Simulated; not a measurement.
Program: an electronic-structure code.

Input file:

```yaml
crystal:
  periodic: [false, false, false]
  atoms:
    - { symbol: Si, position_ang: [-0.376506, 0.025178, 0.089846] }
    - { symbol: "N", position_ang: [-0.543374, 0.218332, 1.815974] }
    - { symbol: C, position_ang: [-0.924547, -1.005291, 2.593452] }
    - { symbol: H, position_ang: [-1.743172, -1.5327, 2.073369] }
    - { symbol: H, position_ang: [-0.082007, -1.716816, 2.72919] }
    - { symbol: H, position_ang: [-1.282311, -0.707367, 3.596245] }
    - { symbol: C, position_ang: [0.508869, 1.006132, 2.535077] }
    - { symbol: H, position_ang: [1.462642, 0.449751, 2.658954] }
    - { symbol: H, position_ang: [0.719313, 1.937032, 1.981327] }
    - { symbol: H, position_ang: [0.140589, 1.276815, 3.541556] }
    - { symbol: Cl, position_ang: [1.299567, -1.197871, -0.413446] }
    - { symbol: C, position_ang: [-0.126594, 1.680403, -0.742518] }
    - { symbol: H, position_ang: [-0.917485, 2.381865, -0.446356] }
    - { symbol: H, position_ang: [0.841693, 2.123524, -0.48083] }
    - { symbol: H, position_ang: [-0.159983, 1.568298, -1.833351] }
    - { symbol: H, position_ang: [-1.542793, -0.687385, -0.38359] }
basis:
  gaussian: { orbitals: STO-3G }
hamiltonian:
  xc: b3lyp
  dispersion: d4
md:
  timestep: 0.5
  n_steps: 25
  ensemble: nvt_nose_hoover
  temperature: 700.0
  initial_velocities: maxwell_boltzmann
  seed: 988757
  dt: 0.5
```

Launched with:

```bash
$ dft run input.yaml --threads 1 --pin off --max-ram 2048MiB --backend cpu --events-out ev --progress --plain --runs-dir out
```

Task: What does the program answer?

Result: The input was rejected before any iteration.

```
Error: YAML parse error: error: line 32 column 3: unknown field `dt`, expected one of timestep, n_steps, ensemble, temperature, temperature_schedule, friction, pressure, stress_2d, fix_cell, beads, quantum_up_to, nose_hoover, initial_velocities, initial_site_velocities, seed, constraints, density_extrapolation, masses
  --> <input>:32:3
   |
30 |   initial_velocities: maxwell_boltzmann
31 |   seed: 988757
32 |   dt: 0.5
   |   ^ unknown field `dt`, expected one of timestep, n_steps, ensemble, temperature, temperature_schedule, friction, pressure, stress_2d, fix_cell, beads, quantum_up_to, nose_hoover, initial_velocities, initial_site_velocities, seed, constraints, density_extrapolation, masses
```

The B3LYP-D4/STO-3G dynamics run behind this (16 atoms in its input) lasted 0.02 s of wall time on one thread of Arm Neoverse V2. The host was shared with other jobs. The program was a development build.
